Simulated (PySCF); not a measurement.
Trends in electronic spectra. Computed with TDDFT CAM-B3LYP/def2-SVPD, vertical, gas phase, core orbitals frozen in the response (PySCF 2.14.0, density-fitted response routines). Geometries: GFN2-xTB; one conformer of each isolated species. Triplets are in the Tamm–Dancoff approximation. 'Strongest' means the level of largest summed f among the lowest 8 singlets; it needn't be the same kind of state in each. Ions are computed without counter-ions or solvent.

Question: Rank by computed HOMO–LUMO gap, lowest first.
A. `CC#CC(=S)N(C)C`
B. `CNc1ccsc1C`
C. `C#CC[PH2+]C`
D. `O1CCO[C@H](F)C1(F)F`
E. `N#CC(C#N)=C(C#N)C#N`
F. `Cc1pc(F)pc(C=O)p1`
G. `C1=CC[PH2+]C1`
H. `O=[SH](=O)Cl`

Answer: F (6.13 eV), A (6.67 eV), E (6.84 eV), B (7.65 eV), G (9.66 eV), H (9.82 eV), C (10.16 eV), D (11.13 eV).

| SMILES | gap (eV) | strongest (eV) | first f ≥ 0.01 (nm) | LUMO (eV) | f (strongest) | S1 mainly |
| --- | --- | --- | --- | --- | --- | --- |
| Cc1pc(F)pc(C=O)p1 | 6.13 | 4.60 | 374 | -2.57 | 0.29 | H-1→L (88%) |
| CC#CC(=S)N(C)C | 6.67 | 6.02 | 282 | -0.42 | 0.26 | H→L (98%) |
| N#CC(C#N)=C(C#N)C#N | 6.84 | 4.60 | 270 | -4.11 | 0.43 | H→L (97%) |
| CNc1ccsc1C | 7.65 | 4.84 | 256 | 0.97 | 0.11 | H→L (94%) |
| C1=CC[PH2+]C1 | 9.66 | 7.45 | 166 | -3.93 | 0.21 | H→L (98%) |
| O=[SH](=O)Cl | 9.82 | 7.82 | 183 | -1.31 | 0.11 | H→L (95%) |
| C#CC[PH2+]C | 10.16 | 7.78 | 185 | -3.65 | 0.03 | H→L (35%) |
| F[C@H]1OCCOC1(F)F | 11.13 | 9.16 | 142 | 1.08 | 0.04 | H→L (88%) |

H and L stand for HOMO and LUMO.

- `Cc1pc(F)pc(C=O)p1`: Löwdin shares by element: HOMO carbon 35% or more, phosphorus 34% or more (atoms not listed hold the other 30%); LUMO phosphorus 33% or more, carbon 26% or more (atoms not listed hold the other 42%).
- `CC#CC(=S)N(C)C`: Löwdin shares by element: HOMO sulfur 70%, carbon 20% or more; LUMO carbon 40% or more, sulfur 24%, nitrogen 13% (atoms not listed hold the other 23%).
- `N#CC(C#N)=C(C#N)C#N`: Löwdin shares by element: HOMO carbon 31% or more, nitrogen 22% or more (atoms not listed hold the other 48%); LUMO carbon 42% or more, nitrogen 17% or more (atoms not listed hold the other 41%).
- `CNc1ccsc1C`: Löwdin shares by element: HOMO carbon 36% or more, nitrogen 25%, sulfur 12% (atoms not listed hold the other 28%); LUMO carbon 54% or more, sulfur 22% (atoms not listed hold the other 24%).
- `C1=CC[PH2+]C1`: Löwdin shares by element: HOMO carbon 85%; LUMO phosphorus 42%, hydrogen 24% or more, carbon 11% or more (atoms not listed hold the other 23%).
- `O=[SH](=O)Cl`: Löwdin shares by element: HOMO oxygen 52%, chlorine 47%; LUMO chlorine 41%, sulfur 29%, hydrogen 12%, oxygen 9% or more.
- `C#CC[PH2+]C`: Löwdin shares by element: HOMO carbon 92% or more; LUMO phosphorus 31%, hydrogen 25% or more, carbon 12% or more (atoms not listed hold the other 32%).
- `F[C@H]1OCCOC1(F)F`: Löwdin shares by element: HOMO oxygen 52%, carbon 20% or more (atoms not listed hold the other 28%); LUMO carbon 33% or more, hydrogen 24% or more (atoms not listed hold the other 43%).

Timing: 8 timed runs behind this (TDDFT CAM-B3LYP/def2-SVPD; inputs of 5 to 17 atoms) took 5.9 s to 1.8 min of wall time each (median 57 s), on one thread of Arm Neoverse N1 or Arm Neoverse V2 (where recorded). Some hosts were shared, so the times are rough.
